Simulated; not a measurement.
System: C₂H₆BO, net charge 0, doublet state. It need not be the lowest isomer of its formula. 
Structure (B3LYP-D3(BJ)/def2-TZVP minimum search):
```
C
H 1 1.0988
H 1 1.0988 2 105.04
C 1 1.5307 2 110.42 3 119.05
H 4 1.0914 1 111.10 2 -178.21
H 4 1.0914 5 107.26 1 121.59
H 4 1.0917 5 107.86 6 115.95
B 1 1.5635 2 106.70 3 -113.03
O 8 1.3448 1 122.83 2 55.94
H 9 0.9623 8 114.81 1 -180.00
```
Charge 0, spin multiplicity 2.

Total electronic energies in hartree. Valence correlation only, unless marked. Open shells are spin-unrestricted. No spin-orbit coupling. Non-relativistic. CBS(X,Y): correlation extrapolated as X^-3; Hartree-Fock from the larger set.

```
level                                program  energy (Eh)
----------------------------  --------------  -----------
PBE0-D4/def2-TZVP            unnamed + dftd4   -179.73753
CAM-B3LYP-D4/def2-TZVPD      unnamed + dftd4   -179.86589
B2PLYP-D3(BJ)/def2-TZVPD     unnamed + dftd3   -179.79735
RPA@PBE/cc-pVTZ                      unnamed   -179.91678
MP2/6-31G*                           unnamed   -179.26202
RI-MP2/CBS(cc-pVTZ,cc-pVQZ)          unnamed    -179.6019
SCS-MP2/cc-pVTZ                      unnamed   -179.50815
CCSD(T)/cc-pwCVTZ                    unnamed   -179.58159
CCSD(T)/CBS(cc-pVTZ,cc-pVQZ)         unnamed    -179.6552
```

Totals of different functionals don't rank their quality; only differences between species are comparable.
